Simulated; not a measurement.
Reactions of CH₆BClGe, SMILES `B[CH](Cl)[GeH3]`.

Gas-phase electronic energies from the program, PBE0-D4/def2-TZVP geometries. CBS: MP2 limit from def2 TZ/QZ plus the TZ coupled-cluster correction, frozen cores. This one scheme is used for every species. DFT in def2-TZVPP. def2 core potentials past Kr. For Br, Ge, I outer-core shells are correlated without core-valence functions, which leaves a few kJ/mol of doubt a bond. Scalar relativity is left out up to krypton. One conformer a species, not always the lowest. Close contacts that the SMILES don't draw, and that count in the energies: I···B 2.47 Å in `BC(Cl)I`.

| reaction | ωB97M-V (eV) | B2PLYP (eV) | CCSD(T)/CBS(def2) (eV) |
| --- | --- | --- | --- |
| `B[CH](Cl)[GeH3]` + HI → `BC(Cl)I` + GeH₄ | 0.27 | 0.20 | 0.20 |
| `B[CH](Cl)[GeH3]` + H₂O → `O[CH](Cl)[GeH3]` + BH₃ | 1.09 | 1.06 | 1.17 |
| `B[CH](Cl)[GeH3]` + `BNC=C` → `B[N]([GeH3])C=C` + `BCCl` | 0.05 | 0.03 | 0.02 |
| `B[CH](Cl)[GeH3]` + HBr → `BBr` + `Cl[CH2][GeH3]` | -0.64 | -0.71 | -0.69 |
| `B[CH](Cl)[GeH3]` + H–F → `BF` + `Cl[CH2][GeH3]` | -1.28 | -1.35 | -1.21 |
| `B[CH](Cl)[GeH3]` + H₂O → `B[CH](O)[GeH3]` + HCl | 0.32 | 0.33 | 0.42 |
| `B[CH](Cl)[GeH3]` + `CC=N` → `C/C=[N]\[GeH3]` + `BCCl` | 0.10 | 0.05 | 0.12 |
| `B[CH](Cl)[GeH3]` → `BCCl` + `[GeH2]` | 1.66 | 1.63 | 1.79 |
| `B[CH](Cl)[GeH3]` + H₂ → `BCCl` + GeH₄ | -0.24 | -0.29 | -0.17 |
| `B[CH](Cl)[GeH3]` + `CN[SiH2]N` → `BN[SiH2]NC` + `Cl[CH2][GeH3]` | -1.24 | -1.28 | -1.23 |

Largest T1 diagnostic: 0.013, for `BF`.

Wall times of runs on species here (2 to 14 atoms): PBE0-D4/def2-TZVPP single point (23 runs), 0.05 to 9 s each on 2 to 4 threads, plus one NVIDIA H100 GPU for one of the runs; PBE0-D4/def2-TZVP vibrational analysis (19 runs), 0.15 s to 2.5 min each on 2 to 4 threads. They ran on various AMD EPYC, Arm Neoverse and Intel Xeon processors (where recorded). Some hosts and some GPUs were shared, so the times are rough. The program was a development build.
